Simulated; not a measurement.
CH$_{6}$F$_{2}$N$_{2}$Si (`NC(F)(F)N[SiH3]`). The species carries charge 0 and has multiplicity 1. The geometry is a stationary point of PBE0-D4/def2-TZVP. It is one conformer, not always the lowest.

```xyz
12

N     1.076   -0.246   -1.021
C     0.199    0.814   -0.722
F    -0.713    0.880   -1.745
F     0.798    2.055   -0.753
N    -0.388    0.626    0.526
Si   -0.744   -0.956    1.153
H     1.901   -0.211   -0.437
H     1.331   -0.243   -1.999
H    -0.869    1.439    0.875
H    -1.607   -0.687    2.332
H     0.484   -1.656    1.605
H    -1.467   -1.815    0.185
```

(1) What is the dipole moment at r2SCAN/def2-TZVPP? (Best estimate.)

(2) And with PBE, B3LYP, ωB97M-V? (An estimate is asked.)

(3) Give the Mulliken charges with r2SCAN, PBE, B3LYP in def2-TZVPP. (Estimate.)

Results:

(1) The calculation gave: 1.35 D, with components (1.10, -0.50, 0.60) D in this frame, pointing from negative to positive charge.

(2) Computed: PBE 1.31 D, B3LYP 1.39 D, ωB97M-V 1.36 D.

(3) Computed: 
```json
{"atom": "N1", "r2SCAN": "-0.35", "PBE": "-0.32", "B3LYP": "-0.33"}
{"atom": "C2", "r2SCAN": "0.46", "PBE": "0.31", "B3LYP": "0.45"}
{"atom": "F3", "r2SCAN": "-0.21", "PBE": "-0.17", "B3LYP": "-0.22"}
{"atom": "F4", "r2SCAN": "-0.21", "PBE": "-0.17", "B3LYP": "-0.22"}
{"atom": "N5", "r2SCAN": "-0.34", "PBE": "-0.24", "B3LYP": "-0.30"}
{"atom": "Si6", "r2SCAN": "0.38", "PBE": "0.28", "B3LYP": "0.36"}
{"atom": "H7", "r2SCAN": "0.17", "PBE": "0.17", "B3LYP": "0.16"}
{"atom": "H8", "r2SCAN": "0.16", "PBE": "0.17", "B3LYP": "0.15"}
{"atom": "H9", "r2SCAN": "0.16", "PBE": "0.15", "B3LYP": "0.14"}
{"atom": "H10", "r2SCAN": "-0.08", "PBE": "-0.06", "B3LYP": "-0.07"}
{"atom": "H11", "r2SCAN": "-0.09", "PBE": "-0.07", "B3LYP": "-0.08"}
{"atom": "H12", "r2SCAN": "-0.07", "PBE": "-0.05", "B3LYP": "-0.06"}
```

B3LYP here is the variant with VWN-RPA as its local correlation; programs differ in this.

Wall-clock times of runs on this molecule (12 atoms): PBE0-D4/def2-TZVPP single point, 9.6 s; wB97M-V/def2-TZVPP single point, 24 s; PBE0-D4/def2-TZVP relaxation, 92 s. They ran on 4 threads of Intel Xeon at 2.5 GHz. The hosts were shared, so the times are rough. The program was a development build.
